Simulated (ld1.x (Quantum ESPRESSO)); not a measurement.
# americium (Am): ultrasoft pseudisation with PW91, scalar-relativistic reference atom.

The input file (ld1.x (Quantum ESPRESSO) 7.5):

```
&input
   title='Am', zed=95., rel=1, dft='PW91', iswitch=3,
   config='[Rn] 5f7 6d0 7s2 7p0',
   nld=4, rlderiv=3.70, eminld=-6.0, emaxld=5.0, deld=0.02
 /
 &inputp
   pseudotype=3, tm=.true., lloc=-2, rcloc=1.10,
   nlcc=.true., new_core_ps=.true., rcore=1.15,
   file_pseudopw='Am.UPF', file_wfcaegen='ae.wfc', file_wfcncgen='nc.wfc', file_beta='beta', file_chi='chi', file_wfcusgen='us.wfc'
 /
8
6S  1  0   2.00   0.00  1.75  2.25  0.0
7S  2  0   2.00   0.00  1.75  2.25  0.0
6P  2  1   6.00   0.00  2.30  2.65  0.0
7P  3  1   0.00   0.00  2.30  2.65  0.0
6D  3  2   0.00   0.00  2.70  3.40  0.0
6D  3  2   0.00   0.75  2.70  3.40  0.0
5F  4  3   7.00   0.00  0.80  1.10  0.0
5F  4  3   0.00   1.30  0.80  1.10  0.0
 &test
   configts(1)='5f7 6s2 6p6 6d0 7s2 7p0'
 /
```

Command:

```bash
ld1.x < Am.in > Am.out
```

Output (shortened: banner, matrices, multipoles, cross overlaps and the repeated all-electron block are left out):

```
Program LD1 v.7.5
     --------------------------- All-electron run ----------------------------

     Am
     scalar relativistic calculation

     atomic number is 95.00
     dft =PW91   lsd =0 sic =0 latt =0  beta=0.20 tr2=1.0E-14
     Exchange-correlation= PW91
                           (   1   4   2   2   0   0   0)
     mesh =1293 r(mesh) =  99.09937 a.u. xmin = -7.00 dx = 0.01250
     1 Ry =  13.60569312 eV, c = 137.03599908

     n l     nl                  e(Ry)          e(Ha)          e(eV)
     1 0     1S 1( 2.00)     -9236.5793     -4618.2897   -125670.0641
     2 0     2S 1( 2.00)     -1748.3799      -874.1899    -23787.9203
     2 1     2P 1( 6.00)     -1433.9803      -716.9901    -19510.2956
     3 0     3S 1( 2.00)      -445.9168      -222.9584     -6067.0065
     3 1     3P 1( 6.00)      -359.3947      -179.6974     -4889.8146
     4 0     4S 1( 2.00)      -115.6876       -57.8438     -1574.0098
     4 1     4P 1( 6.00)       -87.4875       -43.7438     -1190.3285
     3 2     3D 1(10.00)      -288.4270      -144.2135     -3924.2499
     5 0     5S 1( 2.00)       -25.9667       -12.9833      -353.2947
     5 1     5P 1( 6.00)       -17.1127        -8.5564      -232.8307
     4 2     4D 1(10.00)       -60.5188       -30.2594      -823.3998
     6 0     6S 1( 2.00)        -3.7399        -1.8699       -50.8836
     5 2     5D 1(10.00)        -8.1735        -4.0867      -111.2059
     4 3     4F 1(14.00)       -32.3988       -16.1994      -440.8082
     6 1     6P 1( 6.00)        -1.6835        -0.8417       -22.9047
     5 3     5F 1( 7.00)        -0.1889        -0.0944        -2.5697
     6 2     6D 1( 0.00)        -0.0897        -0.0449        -1.2209
     7 0     7S 1( 2.00)        -0.2881        -0.1441        -3.9201
     7 1     7P 1( 0.00)        -0.0716        -0.0358        -0.9743

     final scf error:  9.9E-15 reached in  46 iterations

     Etot =  -60785.593924 Ry,  -30392.796962 Ha, -827030.137235 eV

     Ekin =   72649.028704 Ry,   36324.514352 Ha,  988440.390224 eV
     Encl = -154947.222388 Ry,  -77473.611194 Ha,-2108164.358068 eV
     Eh   =   22518.305794 Ry,   11259.152897 Ha,  306377.158276 eV
     Exc  =   -1005.706034 Ry,    -502.853017 Ha,  -13683.327666 eV

     normalization and overlap integrals

     s(1S/1S) =  1.000000  <r> =   0.0130  <r2> =    0.0002  r(max) =   0.0076
     s(2S/2S) =  1.000000  <r> =   0.0545  <r2> =    0.0035  r(max) =   0.0460
     s(2P/2P) =  1.000000  <r> =   0.0513  <r2> =    0.0032  r(max) =   0.0396
     s(3S/3S) =  1.000000  <r> =   0.1408  <r2> =    0.0227  r(max) =   0.1298
     s(3P/3P) =  1.000000  <r> =   0.1459  <r2> =    0.0247  r(max) =   0.1331
     s(4S/4S) =  1.000000  <r> =   0.3038  <r2> =    0.1041  r(max) =   0.2890
     s(4P/4P) =  1.000000  <r> =   0.3288  <r2> =    0.1227  r(max) =   0.3115
     s(3D/3D) =  1.000000  <r> =   0.1329  <r2> =    0.0206  r(max) =   0.1090
     s(5S/5S) =  1.000000  <r> =   0.6256  <r2> =    0.4374  r(max) =   0.5967
     s(5P/5P) =  1.000000  <r> =   0.7065  <r2> =    0.5600  r(max) =   0.6677
     s(4D/4D) =  1.000000  <r> =   0.3406  <r2> =    0.1333  r(max) =   0.3154
     s(6S/6S) =  1.000000  <r> =   1.3848  <r2> =    2.1446  r(max) =   1.2632
     s(5D/5D) =  1.000000  <r> =   0.8242  <r2> =    0.7714  r(max) =   0.7472
     s(4F/4F) =  1.000000  <r> =   0.3338  <r2> =    0.1300  r(max) =   0.2715
     s(6P/6P) =  1.000000  <r> =   1.7455  <r2> =    3.4427  r(max) =   1.5237
     s(5F/5F) =  1.000000  <r> =   1.3662  <r2> =    2.4199  r(max) =   0.9595
     s(6D/6D) =  1.000000  <r> =   3.7415  <r2> =   17.6284  r(max) =   2.4501
     s(7S/7S) =  1.000000  <r> =   4.0688  <r2> =   18.8471  r(max) =   3.4336
     s(7P/7P) =  1.000000  <r> =   6.4431  <r2> =   47.7601  r(max) =   5.1224

     ------------------------ End of All-electron run ------------------------

     --------------------- Generating US pseudopotential ---------------------

      Generating local potential from pseudized AE potential:
      Matching radius rcloc =   1.1000
      Enforcing V''(0)=0 (lloc=-2)

      Local pseudo, rcloc= 1.101 Estimated cut-off energy=    26.30 Ry

      Computing core charge for nlcc:

       r > 1.16 : true rho core
      Core charge pseudized with two Bessel functions
      Integrated core pseudo-charge :  24.17

      Wfc   6S  rcut= 1.770  Using Troullier-Martins method
      Wfc-us  6S rcutus= 2.273  Estimated cut-off energy=    10.86 Ry

      Wfc   7S  rcut= 1.770  Using Troullier-Martins method
      Wfc-us  7S rcutus= 2.273  Estimated cut-off energy=    21.80 Ry

      Wfc   6P  rcut= 2.273  Using Troullier-Martins method
      Wfc-us  6P rcutus= 2.641  Estimated cut-off energy=    12.21 Ry

      Wfc   7P  rcut= 2.273  Using Troullier-Martins method
      Wfc-us  7P rcutus= 2.641  Estimated cut-off energy=    22.18 Ry

      Wfc   6D  rcut= 2.708  Using Troullier-Martins method
      Wfc-us  6D rcutus= 3.391  Estimated cut-off energy=     9.86 Ry

      Wfc   6D  rcut= 2.708  Using Troullier-Martins method
      Wfc-us  6D rcutus= 3.391  Estimated cut-off energy=    16.29 Ry

      Wfc   5F  rcut= 0.795  Using Troullier-Martins method
      Wfc-us  5F rcutus= 1.101  Estimated cut-off energy=   127.12 Ry

      Wfc   5F  rcut= 0.795  Using Troullier-Martins method
      Wfc-us  5F rcutus= 1.101  Estimated cut-off energy=   130.96 Ry

     ------------------- End of pseudopotential generation -------------------

     Computing logarithmic derivative in   3.67809

       Warning: n=3, l=1 expected 1 nodes, found 2
       Setting wfc to zero for this iteration
       (This warning will only be printed once per wavefunction)

       Zero norm: self consistency problem; state:  6 (l=  1, j=0.0)
     Computing logarithmic derivative in   3.67809
     Computing the partial wave expansion
     R is outside the sphere for l=    0 j= 0.00
     R is outside the sphere for l=    0 j= 0.00
     R is outside the sphere for l=    1 j= 0.00
     R is outside the sphere for l=    1 j= 0.00
     R is outside the sphere for l=    2 j= 0.00
     R is outside the sphere for l=    2 j= 0.00
     R is outside the sphere for l=    3 j= 0.00
     R is outside the sphere for l=    3 j= 0.00

     ---------------------- Testing the pseudopotential ----------------------

     Am
     scalar relativistic calculation

     atomic number is 95.00   valence charge is 17.00
     dft =PW91   lsd =0 sic =0 latt =0  beta=0.20 tr2=1.0E-14
     mesh =1293 r(mesh) =  99.09937 xmin = -7.00 dx = 0.01250

     n l     nl             e AE (Ry)        e PS (Ry)    De AE-PS (Ry)
     4 3     5F   1( 7.00)       -0.18887       -0.28098        0.09212  !
     1 0     6S   1( 2.00)       -3.73987       -3.82089        0.08102  !
     2 1     6P   1( 6.00)       -1.68347       -1.75747        0.07400  !
     3 2     6D   1( 0.00)       -0.08973       -0.11665        0.02692  !
     2 0     7S   1( 2.00)       -0.28812       -0.26142       -0.02670  !
     3 1     7P   1( 0.00)       -0.07161       -0.07161        0.00000

     eps = 2.7E-15  iter =185

     Etot =  -60785.593924 Ry,  -30392.796962 Ha, -827030.137235 eV
     Etotps =  -236.309812 Ry,    -118.154906 Ha,   -3215.158788 eV

     Ekin =     106.681137 Ry,      53.340569 Ha,    1451.470818 eV
     Encl =    -411.053686 Ry,    -205.526843 Ha,   -5592.670310 eV
     Ehrt =     150.556005 Ry,      75.278002 Ha,    2048.418796 eV
     Ecxc =     -94.454908 Ry,     -47.227454 Ha,   -1285.124490 eV
     (Ecc =     -68.587868 Ry,     -34.293934 Ha,    -933.185482 eV)
     Epseu=      11.961640 Ry,       5.980820 Ha,     162.746398 eV

     ---------------------- End of pseudopotential test ----------------------
```

An occupied level of the Bessel-basis test differs from the generator's by 0.09 Ry, so cutoffs and ghosts were not judged. Its overlap operator is not positive definite in a basis up to 400 Ry (lowest eigenvalue s -0.05, p -0.44), so the file is unfit for use: the generalised eigenproblem breaks down once the basis is large enough, and its test numbers describe a broken file. The potential misses its own reference levels by up to 1.3 eV, so it is not fit for use.

Generation and configuration tests took about 5.9 s on one core of a shared server CPU.
